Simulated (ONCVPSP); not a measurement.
What one change does to a pseudopotential (uranium (U), ONCV)

U (Z = 92), optimised norm-conserving Vanderbilt (ONCV), made with ONCVPSP 4.0.1 (PBE, fully relativistic). Core [Xe] 4f14, reference 5d10 5f3 6s2 6p6 6d1 7s2. Waves: 6s+7s: rc 2.85 bohr, ncon 4, nbas 7, qcut 5.1 1/bohr, 2 projectors; 6p: rc 2.55 bohr, ncon 3, nbas 7, qcut 4.6 1/bohr, 2 projectors, debl 3.1 Ha; 5d+6d: rc 1.20 bohr, ncon 4, nbas 9, qcut 10.9 1/bohr, 2 projectors; 5f: rc 1.65 bohr, ncon 5, nbas 10, qcut 8.4 1/bohr, 1 projector. Local part: polynomial inside 1.00 bohr (lpopt 5, dvloc0 4 Ha). Core correction: none.

Open shells are filled in proportion to 2j + 1.

Change: core [Xe] 4f14 5d10, valence charge 14; reference 5f3 6s2 6p6 6d1; waves now 6s: rc 2.35 bohr, ncon 3, nbas 7, qcut 5.3 1/bohr, 2 projectors, debl 1.3 Ha; 6p: rc 1.95 bohr, ncon 3, nbas 8, qcut 3.9 1/bohr, 2 projectors, debl 3.9 Ha; 6d: rc 3.95 bohr, ncon 4, nbas 9, qcut 4.2 1/bohr, 2 projectors, debl 0.5 Ha; 5f: rc 1.35 bohr, ncon 3, nbas 6, qcut 7.3 1/bohr, 2 projectors, debl 1.1 Ha; local potential polynomial inside 1.20 bohr (lpopt 3, dvloc0 0 Ha). In the s channel the program set the typed energies aside and used -2.229, 0.050 Ha. In the d channel the program set the typed energies aside and used -0.510, 0.250 Ha (j = l + 1/2; the other j can differ).

Cutoffs: the cutoffs (Ha) at which the residual kinetic energy of the hardest occupied pseudo-wave falls to 1 and 0.1 mHa per electron; they do not see the model core or the augmentation charge, which bear on the density cutoff. Errors are all-electron minus pseudo energies relative to the spin-unpolarised reference configuration.

**Question.** What does the change do?

**Answer.** The bound ghosts move from p, s to s; the lowest positive-energy flag moves from f7/2 at 120.2 eV to d5/2 at 54.0 eV; the number of tests with a reliable result goes from 3 to 4. Several settings change at once here, so the effects cannot be laid on one of them.

| quantity | base | changed |
| --- | --- | --- |
| cutoffs, loose and tight | 45 Ha, 137 Ha | not determined |
| bound ghosts | s, p3/2, p1/2 | s |
| GHOST(+) flags under 300 eV | f7/2 at 120.2 eV | d5/2 at 54.0 eV, p3/2 at 57.1 eV, d3/2 at 85.1 eV, p1/2 at 91.7 eV |
| tests with a reliable result | 3 of 4 | 4 of 4 |

 A true bound ghost makes a file unfit for plane-wave use even where its test errors are small: the radial tests pick states by their node count and pass the ghost by.

Time and hardware: of two timed runs behind this, the shorter needed 12 s of wall time and the longer 13 s, on one thread (processor not recorded).
